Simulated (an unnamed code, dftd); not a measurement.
Species: AlNH$_{5}$F, charge 0, singlet. AlNH5F (SMILES N.[F][AlH2]).
B3LYP-D3(BJ)/def2-TZVP minimum from the unnamed code:
```xyz
8

Al    -0.4114    -0.1765     0.5413
H      0.3133    -0.9895     1.6969
H     -1.9258    -0.4708     0.1650
F      0.0817     1.4242     0.3627
N      0.5687    -0.8741    -1.1268
H      0.2294    -0.3895    -1.9535
H      0.4512    -1.8723    -1.2762
H      1.5638    -0.6825    -1.0451
```
Charge 0, spin multiplicity 1.

Property: atomisation energy (electronic, to ground-state atoms), in kcal/mol. UHF or UKS for unpaired electrons; spin-orbit terms are left out. Correlated methods leave the cores frozen. Rows without X2C or -DK are non-relativistic. CBS(X,Y): correlation extrapolated as X^-3, Hartree-Fock from the larger set. A bracket is a step between two methods taken in the basis named. Functionals run without relativity, which enters their misses. Double hybrids freeze cores in their MP2 part. '+ core + X2C': CCSD(T) terms for core correlation (cc-pwCVTZ, 1s frozen past Ne) and scalar relativity (cc-pVTZ-DK). For partners of very few electrons the exact lower level stands in for a higher one.

| level | program | atomisation energy (kcal/mol) | difference against the last row |
|---|---|---|---|
| HF/cc-pV(T+d)Z | unnamed code | 448.6 | -168.9 |
| r2SCAN-D3(BJ)/def2-TZVPD | unnamed code + dftd3 | 610.1 | -7.4 |
| B3LYP/def2-TZVPD | unnamed code | 609.7 | -7.8 |
| PBE0-D3(BJ)/def2-TZVPD | unnamed code + dftd3 | 602.5 | -15.0 |
| CAM-B3LYP-D4/def2-TZVPD | unnamed code + dftd4 | 617.9 | 0.4 |
| wB97X-V/def2-TZVPD | unnamed code | 614.9 | -2.6 |
| B2PLYP-D3(BJ)/def2-TZVPD | unnamed code + dftd3 | 607.6 | -9.9 |
| B2PLYP-D4/def2-TZVPD | unnamed code + dftd4 | 607.2 | -10.3 |
| MP2/cc-pV(D+d)Z | unnamed code | 566.9 | -50.6 |
| MP2/cc-pV(T+d)Z | unnamed code | 604.0 | -13.5 |
| CCSD/cc-pV(T+d)Z | unnamed code | 593.6 | -23.9 |
| CCSDT(Q)/cc-pV(D+d)Z | unnamed code | 563.8 | -53.7 |
| CCSD(T)/CBS(cc-pV(T+d)Z,cc-pV(Q+d)Z) + [CCSDT(Q) - CCSD(T)]/cc-pV(D+d)Z + core + X2C | unnamed code | 617.5 | 0.0 |
